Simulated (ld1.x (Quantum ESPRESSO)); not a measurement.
**strontium (Sr): RRKJ pseudisation with PBE, fully relativistic reference atom.**

ld1.x (Quantum ESPRESSO) 7.5 input, shortened:

```
&input
   title='Sr', zed=38., rel=2, dft='PBE', iswitch=3,
   config='[Kr] 4d0 5s2 5p0', rel_dist='average'
 /
 &inputp
   pseudotype=2, tm=.false., lloc=2,
   nlcc=.true., new_core_ps=.true., rcore=1.60
 /
3
4S  1  0   2.00   0.00  1.70  1.70  0.0
4P  2  1   6.00   0.00  1.65  1.65  0.0
4D  3  2   0.00   0.00  3.40  3.40  0.0
 &test
   configts(1)='4s2 4p6 4d0 5s2 5p0'
 /
```

Open shells are filled in proportion to 2j + 1 (rel_dist='average').

Occupied shells without a wave of their own: 5s. They enter only through the test configuration that unscreens the potential, and ld1.x also counts them in the model core charge.

Q: Does this generation succeed?

A: No. ld1.x (Quantum ESPRESSO) 7.5 stopped with "run_pseudo: Errors in PS-KS equation": the pseudo-atom solver did not find the valence states with the expected number of nodes, which is the usual sign of a ghost state. Before that it printed "Warning: n=2, l=0 expected 1 nodes, found 2".

Timing: the calculation behind this lasted 0.51 s of wall time on one thread (processor not recorded).
